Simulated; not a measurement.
Program: an electronic-structure code.

The input (input.yaml):

```yaml
crystal:
  periodic: [false, false, false]
  atoms:
    - { symbol: Al, position_ang: [0.060352, 0.006496, -0.062738] }
    - { symbol: O, position_ang: [-0.011118, -0.424502, 1.694858] }
    - { symbol: H, position_ang: [-0.866081, -0.689507, 2.018501] }
    - { symbol: "N", position_ang: [1.592116, 0.000808, -0.877809] }
    - { symbol: H, position_ang: [2.504665, -0.03895, -0.463705] }
    - { symbol: H, position_ang: [1.692459, 0.011105, -1.881192] }
    - { symbol: F, position_ang: [-1.409325, 0.65849, -0.795399] }
magnetization:
  spin_polarized: true
  initial_magnetization: 1
basis:
  gaussian: { orbitals: "6-31G*" }
hamiltonian:
  xc: pbe
  dispersion: d4
md:
  timestep: 4.0
  n_steps: 25
  ensemble: nvt_nose_hoover
  temperature: 500.0
  initial_velocities: maxwell_boltzmann
  seed: 642093
```

Command:

```bash
$ dft run input.yaml --threads 1 --pin off --max-ram 2048MiB --backend cpu --events-out ev --progress --plain --runs-dir out
```

Q: What does the program answer?

A: The program refused the input.

```
Error: a molecule whose nuclei and cores have a total charge of 40 cannot have a net charge of 0 together with 1 unpaired electrons
```

The PBE-D4/6-31G* dynamics run behind this (7 atoms in its input) lasted 0.02 s of wall time on one thread of Arm Neoverse V2. The host was shared, so the time is rough. The program was a development build.
